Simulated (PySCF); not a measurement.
Job file and geometry (Å, from GFN2-xTB) of an NMR shielding run on SMILES C#C[Si@@](C)(Br)C(C)(C)C, C$_{7}$H$_{13}$BrSi, GIAO PBE0/pcSseg-1 NMR shielding, non-relativistic, gas phase in PySCF 2.14.0, density-fitted response routines; density fitting, a coarse starting grid and PySCF grid level 2 are the driver's defaults:

```
$ OMP_NUM_THREADS=1 python probes_run.py task.json out

{"job": {"kind": "nmr", "xc": "PBE0", "basis": "pcSseg-1"}, "charge": 0, "multiplicity": 1}
C      2.408119     2.382524    -0.886785
C      1.858077     1.468717    -0.332586
Si     0.993581     0.101400     0.567298
C      1.989367    -1.506870     0.461927
Br     0.967939     0.716102     2.737653
C     -0.821882    -0.027381    -0.034607
C     -1.575567    -1.102225     0.751258
C     -0.829049    -0.391195    -1.519809
C     -1.529693     1.315393     0.152786
H      2.892982     3.176310    -1.378710
H      2.989493    -1.357583     0.858283
H      1.523168    -2.302177     1.037129
H      2.086913    -1.844499    -0.564956
H     -1.128516    -2.084112     0.603215
H     -1.577793    -0.880242     1.817484
H     -2.612040    -1.152952     0.418479
H     -0.357250    -1.357515    -1.689761
H     -0.298463     0.357018    -2.106815
H     -1.852985    -0.447747    -1.888076
H     -2.553953     1.255803    -0.214017
H     -1.565844     1.595857     1.203942
H     -1.017015     2.104759    -0.394966
```

Q: Write the output of this run.

A: 
```
coarse grid: 82144 points
cycle   1  E = -3137.0658079483  dE = -4.468e-01  |g| = 8.787e-01  |ddm| = 4.301e+00
cycle   2  E = -3137.0611704434  dE =  4.638e-03  |g| = 6.765e-01  |ddm| = 1.127e+00
cycle   3  E = -3137.1512777076  dE = -9.011e-02  |g| = 1.793e-01  |ddm| = 6.835e-01
cycle   4  E = -3137.1567774590  dE = -5.500e-03  |g| = 1.028e-01  |ddm| = 2.038e-01
cycle   5  E = -3137.1593778811  dE = -2.600e-03  |g| = 1.968e-02  |ddm| = 8.334e-02
cycle   6  E = -3137.1594658614  dE = -8.798e-05  |g| = 5.528e-03  |ddm| = 2.094e-02
cycle   7  E = -3137.1594733721  dE = -7.511e-06  |g| = 9.126e-04  |ddm| = 6.023e-03
final grid: 173296 points
cycle   8  E = -3137.1595008861  dE = -5.613e-08  |g| = 1.112e-03  |ddm| = 4.003e-03
cycle   9  E = -3137.1595006644  dE =  2.217e-07  |g| = 1.457e-03  |ddm| = 2.485e-03
cycle  10  E = -3137.1595011817  dE = -5.173e-07  |g| = 1.367e-04  |ddm| = 1.425e-03
cycle  11  E = -3137.1595011861  dE = -4.381e-09  |g| = 4.447e-05  |ddm| = 1.411e-04
cycle  12  E = -3137.1595011865  dE = -4.629e-10  |g| = 1.366e-05  |ddm| = 4.323e-05
converged SCF energy = -3137.1595011865

GIAO shielding tensors (ppm)
atom      isotropic    diamagn.    paramagn.     s11        s22        s33       span
  0 C       81.551     261.270    -179.720     -0.167      4.417    240.403    240.570
  1 C       97.102     260.759    -163.657     -2.734      2.214    291.826    294.561
  2 Si     331.549     879.156    -547.607    274.151    343.760    376.738    102.587
  3 C      184.723     254.397     -69.675    175.659    182.419    196.090     20.430
  4 Br    2632.407    3126.226    -493.818   2479.100   2546.151   2871.972    392.872
  5 C      160.718     248.933     -88.215    157.118    158.229    166.806      9.688
  6 C      160.636     248.272     -87.635    146.857    148.415    186.638     39.782
  7 C      160.298     249.425     -89.128    146.422    147.450    187.021     40.600
  8 C      159.167     248.096     -88.929    143.234    148.884    185.383     42.148
  9 H       29.561      33.415      -3.854     24.207     24.464     40.012     15.805
 10 H       30.965      27.843       3.122     26.289     28.741     37.865     11.576
 11 H       31.144      30.733       0.411     26.836     29.388     37.208     10.371
 12 H       31.302      31.113       0.189     26.184     28.943     38.780     12.596
 13 H       30.799      31.873      -1.074     26.138     29.205     37.053     10.915
 14 H       30.207      31.250      -1.043     24.526     30.928     35.167     10.640
 15 H       30.944      31.430      -0.486     26.971     28.159     37.703     10.732
 16 H       30.756      32.500      -1.744     25.895     29.347     37.026     11.131
 17 H       30.312      32.168      -1.856     25.433     29.219     36.283     10.850
 18 H       30.797      31.978      -1.180     26.805     28.027     37.559     10.754
 19 H       31.052      31.600      -0.549     27.036     28.308     37.811     10.775
 20 H       30.142      31.284      -1.142     24.500     30.952     34.972     10.472
 21 H       30.263      31.534      -1.271     25.629     29.112     36.049     10.420
```

Relativistic effects, spin–orbit coupling among them, are left out; they matter for Br and for the light atoms bonded to it.

Size and cost of the density-fitted run: 249 basis functions, 2.2 min wall time on 1 thread of an Arm Neoverse N1, shared host; peak memory 1.2 GiB.
